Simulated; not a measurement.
All-electron atom: neutral bohrium in [Rn] 5f14 6d5 7s2. All-electron calculation, scalar-relativistic Kohn-Sham, r2SCAN, spin-polarised, spherical densities, finite nucleus; open shells are filled with parallel spins first (spin-orbit coupling, left out, can overturn this in heavy ions); meta-GGA in the generalised Kohn-Sham scheme; Fermi nuclear charge, rms radius 5.97 fm (estimated from 0.836 A^(1/3) + 0.57 fm). Program: a radial shooting solver on a logarithmic mesh with Libxc functionals.

Local quantities along the radius. ELF = 1/(1 + alpha^2) is the electron localisation function; alpha = (tau - tau_W)/tau_unif compares the Pauli kinetic energy density with that of the uniform gas (summed over spins); r v_xc is r times the local exchange-correlation potential of spin up (hartree bohr, multiplicative part alone). tau is taken from the large components.

r (bohr)	ELF	alpha	r v_xc
0.0004693	1.000	0.01173	-0.1585
0.0006463	1.000	0.01394	-0.1815
0.000883	1.000	0.01702	-0.2113
0.001216	1.000	0.02173	-0.2501
0.001675	0.999	0.02921	-0.2976
0.002288	0.998	0.04157	-0.3522
0.00315	0.996	0.06507	-0.4160
0.004339	0.987	0.1137	-0.4873
0.005927	0.953	0.2219	-0.5651
0.008162	0.805	0.4920	-0.6229
0.01124	0.478	1.046	-0.5433
0.01536	0.335	1.408	-0.6606
0.02115	0.521	0.9593	-0.8081
0.02889	0.736	0.5995	-1.005
0.03979	0.679	0.6873	-1.081
0.05479	0.375	1.292	-1.015
0.07485	0.486	1.029	-1.262
0.1031	0.697	0.6589	-1.543
0.142	0.402	1.220	-1.336
0.1939	0.489	1.022	-1.621
0.2671	0.700	0.6540	-1.859
0.3678	0.323	1.447	-1.411
0.5025	0.547	0.9101	-1.718
0.692	0.595	0.8245	-1.729
0.9529	0.457	1.091	-1.528
1.302	0.515	0.9696	-1.473
1.793	0.462	1.080	-1.371
2.469	0.448	1.109	-1.200
3.373	0.453	1.098	-0.9126
4.645	0.229	1.834	-0.3391
6.397	0.032	5.527	-0.2893
8.739	0.001	30.87	-0.09981

On this mesh the ELF has minima near r = 0.015, 0.064, 0.17, 0.43, 0.95 bohr, which separate the shells, and maxima near 0.034 (0.75), 0.10 (0.70), 0.27 (0.70), 0.59 (0.65), 1.3 (0.52), 2.9 (0.48).

Run time: the run behind this needed 0.37 s on one thread (processor not recorded).
